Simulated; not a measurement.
Results of a calculation; reference values are marked as such.
Fm LXVI, 35 electrons, occupied as [Ar] 3d10 4s2 4p5.

Code: a radial shooting solver on a logarithmic mesh with Libxc functionals. Model: scalar-relativistic Kohn-Sham, PBE, spin-polarised, spherical densities, finite nucleus; open shells are filled with parallel spins first (spin-orbit coupling, left out, can overturn this in heavy ions); Fermi nuclear charge, rms radius 5.89 fm (estimated from 0.836 A^(1/3) + 0.57 fm).

Energy parts (hartree):
part                       energy
total                 -31027.2870
kinetic                38674.9750
electron-nucleus      -74305.5449
Hartree                 4987.4075
exchange-correlation    -384.1246

Orbitals (lengths in bohr, moments of r in powers of bohr; r(max) is where P^2 peaks):
orbital  occ.  eigenvalue (hartree)      <r^2>    r(max)  <1/r>
1s up       1             -5388.945  0.0002050  0.006920  143.7
1s down     1             -5388.883  0.0002050  0.006920  143.7
2s up       1             -1161.334   0.003019   0.04223  33.99
2s down     1             -1161.300   0.003019   0.04223  33.99
2p up       3             -962.8958   0.002833   0.03704  26.95
2p down     3             -962.8452   0.002833   0.03705  26.95
3s up       1             -404.8744    0.01887    0.1195  12.61
3s down     1             -404.8251    0.01887    0.1195  12.61
3p up       3             -350.1265    0.02072    0.1240  10.67
3p down     3             -350.0716    0.02072    0.1240  10.67
3d up       5             -310.2902    0.01716    0.1014  9.791
3d down     5             -310.2384    0.01716    0.1014  9.791
4s up       1             -195.3783    0.07343    0.2527  6.101
4s down     1             -195.1525    0.07342    0.2526  6.103
4p up       3             -175.0890    0.08259    0.2684  5.379
4p down     2             -174.8608    0.08262    0.2683  5.379
4d up       0             -159.2067    0.08150    0.2628  4.989
4d down     0             -158.9922    0.08152    0.2627  4.990
5s up       0             -114.5590     0.2070    0.4458  3.566
5s down     0             -114.4628     0.2071    0.4460  3.564

The highest occupied level is 4p down at -4758.2 eV. Summed over all electrons, <r^2> = 0.9170 bohr^2, which gives a Langevin (diamagnetic) susceptibility term of -0.726 x 10^-6 cm^3/mol. Spin moment in Bohr magnetons: 1. The density falls to 0.001 e/bohr^3 at r = 0.71 bohr.

Cost: the calculation behind this needed 0.2 s of wall time on one thread (processor not recorded).
